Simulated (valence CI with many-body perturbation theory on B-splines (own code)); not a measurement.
## E1 transitions of Mc108+

Level of theory: relativistic CI+MBPT: five valence electrons over a frozen Dirac-Fock core [He], a basis of 9 s, 9 p, 8 d, 6 f, 3 g, 1 h functions for each j, with the one-electron correlation potential Σ1, the two-electron term Σ2, the three-electron term Σ3, Breit, model QED; selected CI, second order for the rest (own B-spline code, finite nucleus).

No measured spectrum was set against this ion. As an estimate, large intervals hold to a few tenths of a per cent, small ones and those within an open d or f shell to about a per cent. Among the levels kept, up to 1800 cm⁻¹ of a level comes from second order outside the variational space, and about a tenth of that is noise between levels of different J, which matters for small intervals. The start configuration was taken from a lighter ion of the sequence.

Lines 201 to 232 of 232 in falling wavelength, among levels below 36157 eV, chosen from the strongest by gf and those to the six lowest levels. Wavelengths and rates use the calculated energies. Electric multipoles are in the length gauge, E1 and E2 with the static RPA response of the core. Weak lines are less certain than strong ones. Lines between different terms over intervals too small for the method are left out, as are lines whose strength nearly cancels. The highest levels of a list are the least certain.

Levels are named by their leading jj configuration (3d3/2^4 stands for four electrons in 3d with j = 3/2), which in mixed levels can hold well under half, so a name can repeat and another be missing. Letters in brackets count levels of one name in rising energy.

```
λ vac (nm)                               Upper                       Lower   A (s⁻¹)  S (a.u.)
   0.06205     (2s 2p1/2^2 2p3/2 3s) J=3/2 [b]  (2s 2p1/2^2 2p3/2^2) J=5/2  1.06e+14  5.00e-05
   0.06075  (2s 2p1/2^2 2p3/2 3p1/2) J=3/2 [a]  (2s^2 2p1/2 2p3/2^2) J=1/2  2.63e+11  1.17e-07
   0.06042      (2s 2p1/2^2 2p3/2 3p1/2) J=5/2  (2s^2 2p1/2 2p3/2^2) J=5/2  9.43e+11  6.16e-07
   0.06039      (2s 2p1/2^2 2p3/2 3p1/2) J=5/2  (2s^2 2p1/2 2p3/2^2) J=3/2  1.06e+11  6.93e-08
   0.06039  (2s 2p1/2^2 2p3/2 3p1/2) J=3/2 [a]  (2s^2 2p1/2 2p3/2^2) J=5/2  7.59e+10  3.30e-08
   0.06036  (2s 2p1/2^2 2p3/2 3p1/2) J=3/2 [a]  (2s^2 2p1/2 2p3/2^2) J=3/2  3.93e+12  1.71e-06
   0.06025      (2s 2p1/2^2 2p3/2 3p1/2) J=1/2  (2s^2 2p1/2 2p3/2^2) J=1/2  3.62e+11  7.81e-08
   0.06025  (2s 2p1/2^2 2p3/2 3p1/2) J=3/2 [b]  (2s^2 2p1/2 2p3/2^2) J=1/2  1.15e+12  4.95e-07
   0.05989  (2s 2p1/2^2 2p3/2 3p1/2) J=3/2 [b]  (2s^2 2p1/2 2p3/2^2) J=5/2  1.74e+12  7.40e-07
   0.05987      (2s 2p1/2^2 2p3/2 3p1/2) J=1/2  (2s^2 2p1/2 2p3/2^2) J=3/2  1.23e+12  2.61e-07
   0.05987  (2s 2p1/2^2 2p3/2 3p1/2) J=3/2 [b]  (2s^2 2p1/2 2p3/2^2) J=3/2  1.34e+12  5.67e-07
   0.05738          (2s^2 2p1/2^2 5p1/2) J=1/2  (2s 2p1/2^2 2p3/2^2) J=1/2  4.34e+10  8.09e-09
   0.05574             (2s^2 2p1/2^2 5s) J=1/2  (2s^2 2p1/2 2p3/2^2) J=1/2  2.76e+08  4.72e-11
   0.05541             (2s^2 2p1/2^2 5s) J=1/2  (2s^2 2p1/2 2p3/2^2) J=3/2  5.84e+08  9.81e-11
   0.05183          (2s^2 2p1/2^2 3d3/2) J=3/2  (2s^2 2p1/2^2 2p3/2) J=3/2  1.56e+15  4.29e-04
   0.05028          (2s^2 2p1/2^2 3d5/2) J=5/2  (2s^2 2p1/2^2 2p3/2) J=3/2  9.16e+15  3.45e-03
   0.04654        (2s 2p1/2 2p3/2^3) J=3/2 [a]  (2s^2 2p1/2^2 2p3/2) J=3/2  2.58e+11  5.13e-08
   0.04648            (2s 2p1/2 2p3/2^3) J=5/2  (2s^2 2p1/2^2 2p3/2) J=3/2  1.95e+10  5.81e-09
   0.04620        (2s 2p1/2 2p3/2^3) J=3/2 [b]  (2s^2 2p1/2^2 2p3/2) J=3/2  6.17e+11  1.20e-07
   0.04619            (2s 2p1/2 2p3/2^3) J=1/2  (2s^2 2p1/2^2 2p3/2) J=3/2  1.03e+12  1.00e-07
   0.04050             (2s^2 2p1/2^2 4s) J=1/2  (2s^2 2p1/2^2 2p3/2) J=3/2  8.41e+14  5.52e-05
   0.03837          (2s^2 2p1/2^2 4d3/2) J=3/2  (2s^2 2p1/2^2 2p3/2) J=3/2  4.84e+14  5.40e-05
   0.03800          (2s^2 2p1/2^2 4d5/2) J=5/2  (2s^2 2p1/2^2 2p3/2) J=3/2  3.06e+15  4.98e-04
   0.03780     (2s^2 2p1/2 2p3/2 3s) J=3/2 [a]  (2s^2 2p1/2^2 2p3/2) J=3/2  1.54e+14  1.64e-05
   0.03779         (2s^2 2p1/2 2p3/2 3s) J=5/2  (2s^2 2p1/2^2 2p3/2) J=3/2  2.95e+14  4.71e-05
   0.03778         (2s^2 2p1/2 2p3/2 3s) J=1/2  (2s^2 2p1/2^2 2p3/2) J=3/2  3.53e+14  1.88e-05
   0.03777     (2s^2 2p1/2 2p3/2 3s) J=3/2 [b]  (2s^2 2p1/2^2 2p3/2) J=3/2  2.09e+14  2.23e-05
   0.03700      (2s 2p1/2^2 2p3/2 3p1/2) J=5/2  (2s^2 2p1/2^2 2p3/2) J=3/2  4.48e+15  6.72e-04
   0.03699  (2s 2p1/2^2 2p3/2 3p1/2) J=3/2 [a]  (2s^2 2p1/2^2 2p3/2) J=3/2  1.79e+15  1.79e-04
   0.03681      (2s 2p1/2^2 2p3/2 3p1/2) J=1/2  (2s^2 2p1/2^2 2p3/2) J=3/2  4.45e+15  2.19e-04
   0.03681  (2s 2p1/2^2 2p3/2 3p1/2) J=3/2 [b]  (2s^2 2p1/2^2 2p3/2) J=3/2  2.66e+15  2.62e-04
   0.03507             (2s^2 2p1/2^2 5s) J=1/2  (2s^2 2p1/2^2 2p3/2) J=3/2  3.76e+14  1.60e-05
```

Time and hardware: the calculation behind this took 2.7 min on one thread of Arm Neoverse V1. The host was shared with other jobs, which can slow a run.
